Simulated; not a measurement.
The numbers below are computed, except where a source is named.
Species: Hg V. Configuration: [Xe] 4f14 5d8.

Code: a radial shooting solver on a logarithmic mesh with Libxc functionals. Model: Dirac Kohn-Sham, BLYP, spin-unpolarised, spherical densities, finite nucleus; open shells fill j = l - 1/2 first; Fermi nuclear charge, rms radius 5.4648 fm.

Energy parts (Ry):
total: -39308.5046
kinetic: 45318.2379
electron-nucleus: -98859.9161
Hartree: 14979.2592
exchange-correlation: -746.0856

Orbitals (lengths in bohr, moments of r in powers of bohr):
orbital  occ.  eigenvalue (Ry)       <r^4>      <r^2>
1s1/2       2        -6104.425   3.998e-07  0.0003810
2s1/2       2        -1084.186  0.00005790   0.005741
2p1/2       2        -1040.761  0.00003429   0.004053
2p3/2       4        -897.5758  0.00005384   0.005239
3s1/2       2        -260.0881    0.002101    0.03725
3p1/2       2        -240.4425    0.001826    0.03392
3p3/2       4        -208.7282    0.002546    0.04031
3d3/2       4        -176.0585    0.001682    0.03085
3d5/2       6        -169.2619    0.001858    0.03259
4s1/2       2        -60.06774     0.04683     0.1800
4p1/2       2        -51.63028     0.04977     0.1832
4p3/2       4        -43.96859     0.06866     0.2155
4d3/2       4        -30.14423     0.08115     0.2263
4d5/2       6        -28.71566     0.08941     0.2377
5s1/2       2        -12.34162       1.177     0.9037
4f5/2       6        -10.92167      0.1535     0.2764
4f7/2       8        -10.61301      0.1624     0.2842
5p1/2       2         -9.53407       1.619      1.046
5p3/2       4         -8.15686       2.325      1.251
5d3/2       4         -4.27958       6.546      2.007
5d5/2       4         -4.11678       7.360      2.129

The highest occupied level is 5d5/2 at -56.012 eV. The electron density at the nucleus is 2.325e+06 e/bohr^3. Summed over all electrons, <r^2> = 33.96 bohr^2, which gives a Langevin (diamagnetic) susceptibility term of -26.9 x 10^-6 cm^3/mol. For comparison, the ionisation energy in NIST's Atomic Spectra Database is 61.2 eV (measured). In exact Kohn-Sham theory the highest level is minus the ionisation energy, but local and semilocal functionals leave it too shallow, through self-interaction and a potential that decays too fast; potentials with the right tail come closer. The density falls to 0.001 e/bohr^3 at r = 3.09 bohr.

Run on one thread of a shared host, so times are rough (Arm Neoverse V2): 0.16 s of CPU time, 0.16 s wall, 15 iterations on 2189 mesh points.

Beside tabulated values, note that spin-unpolarised runs miss the spin-polarisation part of the exchange energy of open shells.
